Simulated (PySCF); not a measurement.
AsBFH5, neutral, multiplicity 1.

```xyz
8

B      0.6655    -1.6818     0.0000
H      1.2348    -1.5445     1.0597
H      1.2348    -1.5445    -1.0597
F     -0.4984    -2.3450     0.0000
As    -0.0293     0.8397     0.0000
H     -0.7598     1.5626    -1.1244
H     -0.7598     1.5626     1.1244
H      1.1753     1.7696     0.0000
```
Charge 0, spin multiplicity 1.

Geometry: B3LYP-D3(BJ)/def2-SVP.

Level of theory: PBE0/pcSseg-1 in PySCF. Non-relativistic, no solvent.

Give the absolute GIAO shielding of each atom: isotropic value and principal components (ppm). (An estimate is asked for; the answer gives what the named calculation found.)


```csv
atom,σ(iso),σ11,σ22,σ33,span
B1,74.8,60.4,66.0,98.0,37.6
H2,26.2,23.1,25.8,29.5,6.4
H3,26.2,23.1,25.8,29.5,6.4
F4,291.9,147.1,199.2,529.5,382.4
As5,1808.9,1781.5,1809.6,1835.6,54.1
H6,28.0,21.7,22.4,39.9,18.1
H7,28.0,21.7,22.4,39.9,18.1
H8,28.3,22.0,22.7,40.0,18.0
```
